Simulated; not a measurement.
Abridged output of a molecular run:

```
Functional definition: HF
1015 factors; integrals over basis functions are off by at most 1.1e-3 eV
mean field evaluation 1: about -27805.9373 eV, gradient 2.7e1 eV
mean field evaluation 2: about -27806.0506 eV, gradient 2.7e1 eV
mean field evaluation 4: about -27808.2809 eV, gradient 3.4e0 eV
mean field evaluation 8: about -27808.3279 eV, gradient 2.4e-4 eV
mean field -27808.32786716 eV, -1021.9371999564 hartree, gradient 3.8e-6 eV, S^2 0.000000; 0 other end points of the search recorded, 0 dependent functions left out
13 core orbitals not correlated: weight in the atoms' cores, before any rotation towards them, 1.000 or more for the frozen orbitals, at most 0.000 for the correlated occupied ones
reference -27808.32786716 eV, -1021.9371999564 hartree; 15, 15 occupied and 75, 75 virtual orbitals, 1015 factors
second order -17.22306494 eV of doubles, -0.00000000 eV of singles
cycle   1  -18.28652538 eV  change    -1.1e0 eV  update   8.7e-2
cycle   2  -18.74493789 eV  change   -4.6e-1 eV  update   2.5e-2
cycle   3  -18.82091137 eV  change   -7.6e-2 eV  update   1.0e-2
cycle   4  -18.81992707 eV  change    9.8e-4 eV  update   2.3e-3
cycle   5  -18.82006837 eV  change   -1.4e-4 eV  update   7.5e-4
cycle   6  -18.81986798 eV  change    2.0e-4 eV  update   2.4e-4
cycle   7  -18.81979183 eV  change    7.6e-5 eV  update   9.2e-5
cycle   8  -18.81979243 eV  change   -6.1e-7 eV  update   3.3e-5
perturbative correction -0.51925541 eV, -0.0190822843 hartree
Total energy: -27827.66691500 eV, -1022.6478968561 hartree
```

Its atoms:

Z-matrix (Å, degrees):
```
C
C 1 1.506
B 1 1.557 2 115.5
H 1 1.094 2 110.2 3 128.7
H 1 1.104 2 108.7 3 -117.2
Cl 2 1.779 1 112.1 3 172.2
Cl 2 1.780 1 110.0 3 -65.0
H 2 1.087 1 112.4 3 52.8
H 3 1.195 1 119.2 2 168.2
H 3 1.196 1 121.3 2 -15.7
```

Question: Which basis set was used?
A. cc-pV(T+d)Z
B. def2-SVP
C. def2-TZVPPD
D. def2-TZVPP

Answer: B. It gives 103 functions.

Question: Write the keys of the input that set method, charge and spin (a neutral closed shell needs none for the last two).

Answer: 
```yaml
correlation: {method: ccsd_t}
```

Wall-clock times of runs on this molecule (10 atoms): CCSD(T)/def2-SVP single point, 4 s; CCSD(T)/def2-TZVPP single point, 2.3 min. They ran on 4 threads of Arm Neoverse V1. The hosts were shared, so the times are rough. The program was a development build.
